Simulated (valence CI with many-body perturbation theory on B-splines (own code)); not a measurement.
Level structure of Cn³⁸⁺

Method: valence CI with perturbative core correlation (CI+MBPT): six valence electrons over a frozen Dirac-Fock core [Xe] 4f14, a basis of 7 s, 7 p, 8 d, 6 f, 4 g, 1 h functions for each j, with the one-electron correlation potential Σ1, the two-electron term Σ2, the three-electron term Σ3, Breit, model QED; selected CI, second order for the rest, scaled by the run's own slope (own B-spline code, finite nucleus).

The last digits are not significant, and no measured levels were compared; by estimate large intervals hold to a few tenths of a per cent, small ones and those within an open d or f shell to about a per cent. Not all symmetries were solved, so the list stops early. Among the levels kept, up to 450 cm⁻¹ of a level comes from second order outside the variational space, and about a tenth of that is noise between levels of different J, which matters for small intervals. Only levels of the ground parity were solved; by the run's estimate the other parity begins above the list, which can be wrong where configurations are misplaced. The start configuration was taken from a lighter ion of the sequence.

Levels 1 to 7 of 7, with energies above the lowest level, (5d3/2^4 5d5/2^2) J=4. "Leading %" is the weight of the configuration and term that name the level; weights of strongly mixed levels are sums over their largest components and can fall short, and the name can then belong to a minority configuration. In the jj column 3d3/2^4 stands for four electrons in 3d with j = 3/2. Lifetimes count E1, E2, E3, M1 and M2 decay at the calculated energies, and are blank where another channel may lead or the interval is too uncertain; long ones can be off by a factor of two.

| No. | Configuration | Term | J | E (cm⁻¹) | Leading % | Lifetime | Leading jj |
| --- | --- | --- | --- | --- | --- | --- | --- |
| 1 | 5d6 | 3F | 4 | 0 | 42 |  | 5d3/2^4 5d5/2^2 (99 %) |
| 2 | 5d6 | 3P | 2 | 19029 | 36 | 209 s | 5d3/2^4 5d5/2^2 (98 %) |
| 3 | 5d6 | 3P | 0 | 68495 | 58 | 454 ms | 5d3/2^4 5d5/2^2 (97 %) |
| 4 | 5d6 | 5D | 3 | 292830 | 56 | 1.60 μs | 5d3/2^3 5d5/2^3 (98 %) |
| 5 | 5d6 | 5D | 4 | 295530 | 46 | 1.81 μs | 5d3/2^3 5d5/2^3 (98 %) |
| 6 | 5d6 | 5D | 1 | 305150 | 41 | 1.37 μs | 5d3/2^3 5d5/2^3 (99 %) |
| 7 | 5d6 | 3G | 5 | 317970 | 62 | 7.99 μs | 5d3/2^3 5d5/2^3 (99 %) |

The ionisation energy to 5d5 2D_5/2 of the next ion comes out as 1365 eV. All 7 levels together are meant to be complete up to 320380 cm⁻¹.

Run time: the run behind this took 38 min (wall time) on one thread of Intel Xeon at 2.3 GHz. The host was shared, so the time is rough.
